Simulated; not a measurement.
`[CH3][Al]([Cl])[GaH2]` + `O=C/C=C\O` → `[CH3][Al-]1([Cl])[O]C=CC=[O+]1` + `[GaH3]` at 500 K and 1 bar (cleavage of the Al–Ga bond).

Computed with an electronic-structure code on PBE0-D4/def2-TZVP structures; ΔE is electronic, products minus reactants. CBS: MP2 limit from def2 TZ/QZ plus the TZ coupled-cluster correction, frozen cores. For Ga outer-core shells are correlated without core-valence functions, which leaves a few kJ/mol of doubt a bond. Scalar relativity is left out up to krypton. Each species was taken in one conformer, which may not be the lowest.

```csv
species,CCSD(T)/CBS energy (Eh),H − E (kJ/mol),S (J/(mol·K))
`[CH3][Al]([Cl])[GaH2]`,-2666.85860,182.1,455.7
`O=C/C=C\O`,-266.88308,210.8,335.2
`[CH3][Al-]1([Cl])[O]C=CC=[O+]1`,-1008.12664,315.8,494.7
`[GaH3]`,-1925.70545,69.3,243.1
```

H − E and S are ideal-gas, rigid-rotor, harmonic terms from PBE0-D4/def2-TZVP, for one conformer and one mirror image of each species. 1 Eh = 2625.50 kJ/mol, R = 8.31446 J/(mol·K).

Task: By hand: ΔE, ΔH, ΔS and ΔG.

Result: ΔE = (-1008.12664) + (-1925.70545) − (-2666.85860) − (-266.88308) = -0.09041 Eh = -237.4 kJ/mol. Δ(H − E) = 315.8 + 69.3 − 182.1 − 210.8 = -7.8, so ΔH = -245.2 kJ/mol. ΔS = 494.7 + 243.1 − 455.7 − 335.2 = -53.1 J/(mol·K). ΔG = -245.2 − 500 × (-53.1)/1000 = -218.6 kJ/mol.

Task: By hand: the equilibrium constant, and the temperature at which ΔG would vanish if ΔH and ΔS stayed fixed.

Result: log₁₀ K = −ΔG/(RT ln 10) = 22.8. ΔG = 0 at ΔH/ΔS = 4618 K, far beyond where these terms or the molecules hold.

ΔH outweighs TΔS. A doubt of 5 kJ/mol in ΔE shifts log₁₀ K by 0.5 here. Other conformers and mirror images would add mixing entropy, several J/(mol·K) or more a flexible species. Modes under 60 cm⁻¹, often nearly free rotors, make the harmonic entropy too high. These are equilibria of isolated gas molecules and say nothing of rates. Largest T1 diagnostic: 0.018 (customary marks: 0.02 for closed shells, 0.045 for open ones).

Wall times of runs on species here (4 to 14 atoms): PBE0-D4/def2-TZVP relaxation (4 runs), 2.3 to 41 s each on 2 threads, plus one NVIDIA H100 GPU for 2 of the runs; PBE0-D4/def2-TZVP vibrational analysis (4 runs), 14 s to 2 min each on 2 threads, plus one NVIDIA H100 GPU for 2 of the runs. The processor was AMD EPYC 7R13 (where recorded). Some hosts and some GPUs were shared with other jobs. The program was a development build.
